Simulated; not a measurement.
Frontier orbitals of C₃H₈Cl₃HfN (`CC(C)[NH][Hf]([Cl])([Cl])[Cl]`).

Z-matrix (Å, degrees):
```
Hf
Cl 1 2.337
N 1 1.992 2 104.6
Cl 1 2.348 2 111.7 3 -118.4
Cl 1 2.349 2 111.7 3 118.3
C 1 3.177 2 124.1 3 0.7
H 1 2.599 2 84.0 3 0.2
C 6 1.520 1 122.2 2 69.9
C 6 1.518 1 82.8 2 -179.3
H 6 1.099 1 119.9 2 -72.7
H 8 1.093 6 111.2 1 -85.2
H 8 1.093 6 110.7 1 154.9
H 8 1.093 6 110.3 1 34.8
H 9 1.095 6 110.8 1 -61.6
H 9 1.094 6 111.4 1 59.9
H 9 1.091 6 110.6 1 179.4
```

The species carries charge 0 and has multiplicity 1. Correlated methods include outer-core shells of Hf, which these sets cover unevenly. Hf: def2 effective core potential. The geometry is a stationary point of PBE0-D4/def2-TZVP. It is one conformer, not always the lowest. Basis def2-TZVPP.

| functional | HOMO (eV) | LUMO (eV) | gap (eV) |
| --- | --- | --- | --- |
| PBE | -6.29 | -2.38 | 3.91 |
| BLYP | -6.16 | -2.23 | 3.93 |
| PBE0 | -7.60 | -1.52 | 6.08 |
| B3LYP | -7.37 | -1.71 | 5.66 |
| r2SCAN0 | -7.79 | -1.39 | 6.40 |
| ωB97M-V | -9.86 | 0.59 | 10.45 |

**Question.** What is the vertical ionisation energy at frozen-core CCSD(T)/def2-TZVPP? (Best estimate.)

**Answer.** The program gave: 9.45 eV (T1 of the cation 0.021).

From PBE to PBE0 the HOMO moves by −1.30 eV and the LUMO by +0.86 eV, and with ωB97M-V by −3.57 and +2.97 eV, so the gap grows from 3.92 to 10.45 eV with exact exchange. A positive LUMO is unbound and depends on the basis. −ε(HOMO) differs from that ionisation energy by −3.16 eV with PBE and +0.41 eV with ωB97M-V.

B3LYP here is the variant with VWN-RPA as its local correlation; programs differ in this.

Wall-clock times of runs on this molecule (16 atoms): PBE0-D4/def2-TZVPP single point, 10 s; B97M-V/def2-TZVPP single point, 14 s; wB97M-V/def2-TZVPP single point, 17 s; CCSD(T)/def2-TZVPP single point, 34 s; PBE0-D4/def2-TZVP relaxation, 56 s; PBE0-D4/def2-TZVP vibrational analysis, 3.8 min. They ran on one NVIDIA H100 GPU, with 5 threads of AMD EPYC 7R13. The hosts and some GPUs were shared with other jobs. The program was a development build.
